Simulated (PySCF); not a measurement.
**At²⁺ (astatine, charge +2) across methods**

[Xe] 4f14 5d10 6s1 6p4, high-spin 4P determinant (an excited configuration). All numbers are calculated (PySCF 2.14, scalar relativity by spin-free X2C-1e, in aug-cc-pVTZ-DK3).

| method | E (hartree) | mean ε 6s α (eV) | mean ε 6p α (eV) | mean ε 6p β (eV) | Σ⟨r²⟩ (bohr²) | ⟨S²⟩ |
| --- | --- | --- | --- | --- | --- | --- |
| M06 | -22869.83 | -40.203 | -25.702 | -23.425 | 55.94 | 3.751 |
| PBE0 | -22869.39 | -41.321 | -26.209 | -23.508 | 55.77 | 3.754 |
| UHF | -22863.19101 | -47.283 | -29.568 | -24.665 | 56.33 | 3.761 |
| r2SCAN | -22869.59 | -40.003 | -25.357 | -22.698 | 55.76 | 3.757 |
| r2SCAN0 | -22869.28 | -42.078 | -26.601 | -23.506 | 55.77 | 3.757 |
| PBE | -22869.75 | -38.992 | -24.818 | -22.692 | 55.80 | 3.753 |

Question: Estimate the same row for LDA.

Answer: E (hartree) = -22856.03; mean ε 6s α (eV) = -39.209; mean ε 6p α (eV) = -24.943; mean ε 6p β (eV) = -22.966; Σ⟨r²⟩ (bohr²) = 55.72; ⟨S²⟩ = 3.752.

Spin-orbit coupling is strong in this species (close to jj coupling), so the high-spin LS determinant is a model state, not a physical level.
